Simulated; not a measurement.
[Mn(NCS)6]2- (MnC₆S₆N₆²⁻). Total charge -2; doublet. Geometry PBE-D4/def2-SVP.

```xyz
19

Mn   -0.0009    0.0011   -0.0014
N     0.7245   -0.6639    1.6311
C     1.1744   -1.0799    2.6538
S     1.7884   -1.6469    4.0474
N    -0.7264    0.6662   -1.6341
C    -1.1754    1.0819   -2.6574
S    -1.7885    1.6485   -4.0515
N     1.5279   -0.6394   -0.9425
C     2.4827   -1.0394   -1.5344
S     3.7833   -1.5845   -2.3399
N    -1.5298    0.6414    0.9397
C    -2.4844    1.0389    1.5338
S    -3.7847    1.5810    2.3417
N     0.8760    1.6687    0.2883
C     1.4253    2.7111    0.4708
S     2.1737    4.1319    0.7192
N    -0.8775   -1.6668   -0.2905
C    -1.4224   -2.7126   -0.4664
S    -2.1660   -4.1372   -0.7073
```

Single mean-field runs in def2-TZVP are fitted with def2-universal-jkfit. A multiply charged anion in the gas phase is held together partly by the finite basis. At PBE-D4/def2-TZVP, r2SCAN-D4/def2-TZVP, B97M-V/def2-TZVP, BHLYP-D4/def2-TZVP and others the charge -2 doublet is spin-contaminated (final ⟨S²⟩ up to 1.78, 0.75 for a pure state). At PBE-D4/def2-TZVP the highest occupied level of the charge -2 doublet lies above zero (up to 0.16 eV). The electron is either unbound and held by the finite basis, or the level is raised by self-interaction error. At PBE0-D4/def2-TZVP a quartet of charge -2 lies 0.83 eV below the doublet, each at its own geometry.

**Question.** Estimate the α-spin orbital energies around the gap (eV) with PBE-D4/def2-TZVP, r2SCAN-D4/def2-TZVP, B97M-V/def2-TZVP, BHLYP-D4/def2-TZVP, ωB97M-V/def2-TZVP.

**Answer.** 
```json
{"orbital": "HOMO−9", "PBE-D4/def2-TZVP": "-0.54", "r2SCAN-D4/def2-TZVP": "-0.82", "B97M-V/def2-TZVP": "-0.80", "BHLYP-D4/def2-TZVP": "-2.85", "ωB97M-V/def2-TZVP": "-3.85"}
{"orbital": "HOMO−8", "PBE-D4/def2-TZVP": "-0.54", "r2SCAN-D4/def2-TZVP": "-0.82", "B97M-V/def2-TZVP": "-0.80", "BHLYP-D4/def2-TZVP": "-2.77", "ωB97M-V/def2-TZVP": "-3.83"}
{"orbital": "HOMO−7", "PBE-D4/def2-TZVP": "-0.48", "r2SCAN-D4/def2-TZVP": "-0.76", "B97M-V/def2-TZVP": "-0.74", "BHLYP-D4/def2-TZVP": "-2.68", "ωB97M-V/def2-TZVP": "-3.77"}
{"orbital": "HOMO−6", "PBE-D4/def2-TZVP": "-0.42", "r2SCAN-D4/def2-TZVP": "-0.69", "B97M-V/def2-TZVP": "-0.68", "BHLYP-D4/def2-TZVP": "-2.68", "ωB97M-V/def2-TZVP": "-3.77"}
{"orbital": "HOMO−5", "PBE-D4/def2-TZVP": "-0.42", "r2SCAN-D4/def2-TZVP": "-0.69", "B97M-V/def2-TZVP": "-0.68", "BHLYP-D4/def2-TZVP": "-2.68", "ωB97M-V/def2-TZVP": "-3.74"}
{"orbital": "HOMO−4", "PBE-D4/def2-TZVP": "-0.28", "r2SCAN-D4/def2-TZVP": "-0.56", "B97M-V/def2-TZVP": "-0.60", "BHLYP-D4/def2-TZVP": "-2.43", "ωB97M-V/def2-TZVP": "-3.48"}
{"orbital": "HOMO−3", "PBE-D4/def2-TZVP": "-0.28", "r2SCAN-D4/def2-TZVP": "-0.56", "B97M-V/def2-TZVP": "-0.60", "BHLYP-D4/def2-TZVP": "-2.43", "ωB97M-V/def2-TZVP": "-3.48"}
{"orbital": "HOMO−2", "PBE-D4/def2-TZVP": "-0.19", "r2SCAN-D4/def2-TZVP": "-0.55", "B97M-V/def2-TZVP": "-0.52", "BHLYP-D4/def2-TZVP": "-2.41", "ωB97M-V/def2-TZVP": "-3.47"}
{"orbital": "HOMO−1", "PBE-D4/def2-TZVP": "-0.06", "r2SCAN-D4/def2-TZVP": "-0.55", "B97M-V/def2-TZVP": "-0.52", "BHLYP-D4/def2-TZVP": "-2.41", "ωB97M-V/def2-TZVP": "-3.47"}
{"orbital": "HOMO", "PBE-D4/def2-TZVP": "-0.06", "r2SCAN-D4/def2-TZVP": "-0.43", "B97M-V/def2-TZVP": "-0.43", "BHLYP-D4/def2-TZVP": "-2.17", "ωB97M-V/def2-TZVP": "-3.25"}
{"orbital": "LUMO", "PBE-D4/def2-TZVP": "0.54", "r2SCAN-D4/def2-TZVP": "0.31", "B97M-V/def2-TZVP": "0.17", "BHLYP-D4/def2-TZVP": "1.02", "ωB97M-V/def2-TZVP": "1.87"}
{"orbital": "LUMO+1", "PBE-D4/def2-TZVP": "2.52", "r2SCAN-D4/def2-TZVP": "2.27", "B97M-V/def2-TZVP": "2.49", "BHLYP-D4/def2-TZVP": "3.90", "ωB97M-V/def2-TZVP": "4.92"}
{"orbital": "LUMO+2", "PBE-D4/def2-TZVP": "2.62", "r2SCAN-D4/def2-TZVP": "2.68", "B97M-V/def2-TZVP": "2.94", "BHLYP-D4/def2-TZVP": "4.19", "ωB97M-V/def2-TZVP": "5.07"}
{"orbital": "LUMO+3", "PBE-D4/def2-TZVP": "4.88", "r2SCAN-D4/def2-TZVP": "5.03", "B97M-V/def2-TZVP": "5.19", "BHLYP-D4/def2-TZVP": "6.37", "ωB97M-V/def2-TZVP": "6.87"}
{"orbital": "LUMO+4", "PBE-D4/def2-TZVP": "4.89", "r2SCAN-D4/def2-TZVP": "5.05", "B97M-V/def2-TZVP": "5.19", "BHLYP-D4/def2-TZVP": "6.64", "ωB97M-V/def2-TZVP": "7.72"}
{"orbital": "LUMO+5", "PBE-D4/def2-TZVP": "4.89", "r2SCAN-D4/def2-TZVP": "5.05", "B97M-V/def2-TZVP": "5.19", "BHLYP-D4/def2-TZVP": "6.64", "ωB97M-V/def2-TZVP": "7.72"}
{"orbital": "β HOMO", "PBE-D4/def2-TZVP": "0.16", "r2SCAN-D4/def2-TZVP": "-0.32", "B97M-V/def2-TZVP": "-0.39", "BHLYP-D4/def2-TZVP": "-2.27", "ωB97M-V/def2-TZVP": "-3.31"}
{"orbital": "β LUMO", "PBE-D4/def2-TZVP": "0.84", "r2SCAN-D4/def2-TZVP": "0.81", "B97M-V/def2-TZVP": "0.79", "BHLYP-D4/def2-TZVP": "2.34", "ωB97M-V/def2-TZVP": "2.83"}
```

Wall time of the runs with 19 atoms in the input: PBE-D4/def2-TZVP single point, 13 s; r2SCAN-D4/def2-TZVP single point, 16 s; BHLYP-D4/def2-TZVP single point, 16 s; B97M-V/def2-TZVP single point, 29 s; wB97M-V/def2-TZVP single point, 41 s. They ran on one NVIDIA H100 GPU, with 2 threads of AMD EPYC 7R13. Launch command: `dft run in.yaml --threads 2 --pin off --events-out ev --progress --plain --max-ram 32768MiB --backend cuda --devices 0, --max-vram 18GiB`. This isn't a like-for-like benchmark. The hosts and some GPUs were shared, and the program was a development build.
